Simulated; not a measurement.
MnCl naphthalocyanine (C₄₈H₂₄ClMnN₈). The state is a quintet with charge 0. Geometry PBE-D4/def2-SVP.

```xyz
82

C     0.290    8.644   -2.713
C     1.700    8.523   -2.573
C     2.261    7.328   -2.152
C     1.446    6.196   -1.851
C     2.015    4.964   -1.422
C     1.167    3.901   -1.154
C    -0.248    4.022   -1.294
C    -0.837    5.207   -1.705
C     0.003    6.319   -1.994
C    -0.536    7.567   -2.429
C    -0.810    2.726   -0.933
N    -2.110    2.474   -0.945
C    -2.626    1.303   -0.603
N    -1.950    0.166   -0.196
C    -2.875   -0.832    0.066
N    -2.638   -2.067    0.479
C    -1.423   -2.534    0.717
N    -0.217   -1.866    0.583
C     0.809   -2.724    0.940
N     2.109   -2.472    0.951
C     2.625   -1.300    0.612
N     1.950   -0.167    0.191
C     2.874    0.834   -0.059
N     2.638    2.069   -0.475
C     1.422    2.536   -0.712
N     0.217    1.865   -0.588
C     4.213    0.330    0.218
C     5.464    0.921    0.131
C     6.608    0.146    0.474
C     7.925    0.690    0.400
C     9.034   -0.073    0.732
C     8.877   -1.421    1.156
C     7.613   -1.985    1.241
C     6.447   -1.234    0.907
C     5.146   -1.806    0.989
C     4.056   -1.023    0.643
C     0.245   -4.010    1.331
C     0.833   -5.186    1.768
C    -0.008   -6.293    2.076
C     0.530   -7.536    2.525
C    -0.296   -8.609    2.820
C    -1.707   -8.490    2.679
C    -2.267   -7.298    2.246
C    -1.451   -6.171    1.932
C    -2.019   -4.944    1.484
C    -1.169   -3.890    1.190
C    -4.217   -0.317   -0.178
C    -5.469   -0.900   -0.065
C    -6.614   -0.118   -0.388
C    -7.933   -0.658   -0.301
C    -9.042    0.109   -0.620
C    -8.885    1.458   -1.043
C    -7.621    2.018   -1.139
C    -6.453    1.262   -0.820
C    -5.151    1.828   -0.920
C    -4.059    1.036   -0.602
H    -0.145    9.597   -3.049
H     2.346    9.384   -2.802
H     3.353    7.232   -2.043
H     3.104    4.857   -1.310
H    -1.930    5.286   -1.810
H    -1.628    7.658   -2.537
H     5.571    1.965   -0.199
H     8.044    1.734    0.071
H    10.042    0.364    0.668
H     9.764   -2.017    1.416
H     7.489   -3.029    1.569
H     5.009   -2.848    1.314
H     1.925   -5.265    1.872
H     1.622   -7.627    2.632
H     0.138   -9.560    3.164
H    -2.353   -9.349    2.915
H    -3.359   -7.203    2.135
H    -3.108   -4.838    1.370
H    -5.576   -1.945    0.262
H    -8.052   -1.703    0.025
H   -10.051   -0.326   -0.548
H    -9.774    2.057   -1.294
H    -7.497    3.062   -1.467
H    -5.015    2.870   -1.246
Mn    0.020   -0.088   -0.274
Cl    0.176   -0.787   -2.437
```

Single mean-field runs in def2-SVP, def2-TZVP are fitted with def2-universal-jkfit. At HF/STO-3G the charge 0 quintet is spin-contaminated (final ⟨S²⟩ up to 15.37, 6.00 for a pure state).

Question: Estimate the α-spin orbital energies around the gap (eV) with HF/STO-3G, PBE-D4/def2-SVP, PBE-D4/def2-TZVP, revPBE-D4/def2-TZVP, PBE0-D4/def2-SVP.

Answer: 
| orbital | HF/STO-3G | PBE-D4/def2-SVP | PBE-D4/def2-TZVP | revPBE-D4/def2-TZVP | PBE0-D4/def2-SVP |
| --- | --- | --- | --- | --- | --- |
| HOMO−5 | -8.09 | -5.70 | -5.79 | -5.71 | -6.84 |
| HOMO−4 | -7.95 | -5.67 | -5.72 | -5.63 | -6.61 |
| HOMO−3 | -7.65 | -5.49 | -5.66 | -5.58 | -6.61 |
| HOMO−2 | -7.55 | -5.49 | -5.66 | -5.58 | -6.57 |
| HOMO−1 | -6.40 | -4.65 | -4.75 | -4.69 | -6.31 |
| HOMO | -5.82 | -4.61 | -4.68 | -4.58 | -5.11 |
| LUMO | 3.72 | -3.45 | -3.51 | -3.41 | -3.08 |
| LUMO+1 | 3.96 | -3.45 | -3.51 | -3.41 | -3.08 |
| LUMO+2 | 6.36 | -3.32 | -3.39 | -3.32 | -2.74 |
| LUMO+3 | 6.45 | -2.60 | -2.67 | -2.57 | -1.91 |
| LUMO+4 | 6.90 | -2.46 | -2.56 | -2.46 | -1.74 |
| LUMO+5 | 7.08 | -2.40 | -2.49 | -2.39 | -1.67 |
| β HOMO | -5.82 | -4.63 | -4.65 | -4.56 | -5.08 |
| β LUMO | 3.60 | -3.79 | -3.85 | -3.74 | -3.25 |

Time and hardware: 5 timed runs behind this (inputs of 82 atoms) needed 7 to 23 s of wall time each (median 19 s), on one NVIDIA H100 GPU, with 11 threads of AMD EPYC 7R13. Of these: PBE-D4/def2-SVP single point, 12 s; PBE-D4/def2-TZVP single point, 19 s; revPBE-D4/def2-TZVP single point, 22 s; PBE0-D4/def2-SVP single point, 23 s. Launch command: `dft run in.yaml --threads 11 --pin off --events-out ev --progress --plain --max-ram 110592MiB --backend cuda --devices 0, --max-vram 75GiB`. This isn't a like-for-like benchmark. The hosts were shared with other jobs. The program was a development build.
